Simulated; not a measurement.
```yaml
crystal:
  periodic: [false, false, false]
  atoms:
    - {symbol: C, position_ang: [-1.172326, -0.839259, 0.962270]}
    - {symbol: Si, position_ang: [0.466767, 0.003562, 0.729027]}
    - {symbol: F, position_ang: [1.654481, -1.044286, 1.022157]}
    - {symbol: Si, position_ang: [0.760034, 0.771620, -1.478521]}
    - {symbol: F, position_ang: [-0.457110, 1.771358, -1.814604]}
    - {symbol: H, position_ang: [-1.281067, -1.689720, 0.285583]}
    - {symbol: H, position_ang: [-1.284987, -1.195635, 1.988907]}
    - {symbol: H, position_ang: [-1.982353, -0.134040, 0.754702]}
    - {symbol: H, position_ang: [0.620918, 1.121324, 1.699445]}
    - {symbol: H, position_ang: [2.029442, 1.521540, -1.666466]}
    - {symbol: H, position_ang: [0.711499, -0.343465, -2.462099]}
basis:
  gaussian: {orbitals: def2-TZVPP, final_grid: {core_spheres: 20, valence_spheres: 16, degree: 47}}
total_charge: -2
hamiltonian: {xc: {name: CAM-B3LYP}}
```

```sh
$ dft run in.yaml --threads 4 --pin off --events-out ev --progress --plain --max-ram 10444MiB
```

Shortened log:

```
Functional definition: CAM-B3LYP
1428 factors; their error is unknown
345 factors; integrals over basis functions are off by at most 1.4e-5 eV
mean field evaluation 1: about -22317.3606 eV, gradient 4.8e1 eV
mean field evaluation 2: about -22316.4805 eV, gradient 5.9e1 eV
mean field evaluation 4: about -22322.4054 eV, gradient 2.5e0 eV
mean field evaluation 8: about -22322.4858 eV, gradient 2.6e-1 eV
mean field evaluation 16: about -22322.5245 eV, gradient 1.4e-2 eV
mean field evaluation 32: about -22322.5245 eV, gradient 2.3e-5 eV
mean field -22322.52449126 eV, -820.3376443033 hartree, gradient 2.3e-5 eV, S^2 0.000000; 2 other end points of the search recorded, 0 dependent functions left out
reference -22322.52464319 eV, -820.3376498866 hartree; 30, 30 occupied and 231, 231 virtual orbitals, 1428 factors
Total energy: -22322.52464319 eV, -820.3376498866 hartree
```

In this input the charge is far from anything that the molecule holds. The calculation finished and met its thresholds. The result belongs to that input, not to the molecule as meant.
